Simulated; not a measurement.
Reactions of Cl2H5NO2Si2 (`O[SiH2]N[Si](O)(Cl)Cl`).

Computed with an electronic-structure code on PBE0-D4/def2-TZVP structures; ΔE is electronic, products minus reactants. CCSD(T)/CBS is the MP2 limit (def2-TZVPP, def2-QZVPP) plus CCSD(T) − MP2 in def2-TZVPP, frozen cores. This one scheme is used for every species. Functionals use def2-TZVPP. For Ge outer-core shells are correlated without core-valence functions, which leaves a few kJ/mol of doubt a bond. Scalar relativity is left out up to krypton. Each species was taken in one conformer, which may not be the lowest.

| reaction | B2PLYP (kJ/mol) | HF/CBS(def2) (kJ/mol) | CCSD(T)/CBS(def2) (kJ/mol) |
| --- | --- | --- | --- |
| `O[SiH2]N[Si](O)(Cl)Cl` + BH₃ → `B[SiH2]O` + `N[Si](O)(Cl)Cl` | 100 | 106 | 103 |
| `O[SiH2]N[Si](O)(Cl)Cl` + `[OH][GeH2][SiH](O)Cl` → `O[SiH](Cl)[Si](O)(Cl)Cl` + `O[SiH2][NH][GeH2][OH]` | 68 | 68 | 67 |
| `O[SiH2]N[Si](O)(Cl)Cl` + `CO[SiH2]S` → `CO[SiH2]S[SiH2]O` + `N[Si](O)(Cl)Cl` | -7 | 7 | -11 |
| `O[SiH2]N[Si](O)(Cl)Cl` + `C=CC#N` → `C=C[Si](O)(Cl)Cl` + `N#CN[SiH2]O` | 102 | 101 | 109 |
| `O[SiH2]N[Si](O)(Cl)Cl` + `O[SiH2]O` → `O[SiH](Cl)Cl` + `O[SiH2]N[SiH](O)O` | -9 | -11 | -8 |
| `O[SiH2]N[Si](O)(Cl)Cl` + `N[SiH3]` → `O[SiH2]N[SiH3]` + `N[Si](O)(Cl)Cl` | -1 | -5 | 1 |
| `O[SiH2]N[Si](O)(Cl)Cl` + `N[SiH2]N` → `N[SiH2]N[SiH2]O` + `N[Si](O)(Cl)Cl` | 0 | -4 | 1 |
| `O[SiH2]N[Si](O)(Cl)Cl` + `[SiH3]CS` → `O[SiH2]SC[SiH3]` + `N[Si](O)(Cl)Cl` | 18 | 24 | 16 |
| `O[SiH2]N[Si](O)(Cl)Cl` + `OBF` → `O[SiH2]OBF` + `N[Si](O)(Cl)Cl` | -34 | -49 | -28 |

Largest T1 diagnostic: 0.014, for `C=CC#N`.

Wall-clock times of runs on species here (4 to 14 atoms): PBE0-D4/def2-TZVPP single point (23 runs), 0.45 to 12 s each on 2 to 4 threads, plus one NVIDIA H100 GPU for 6 of the runs; PBE0-D4/def2-TZVP vibrational analysis (14 runs), 3.5 s to 2.6 min each on 2 to 4 threads, plus one NVIDIA H100 GPU for 3 of the runs. They ran on various AMD EPYC and Arm Neoverse processors (where recorded). Some hosts and some GPUs were shared, and the program was a development build.
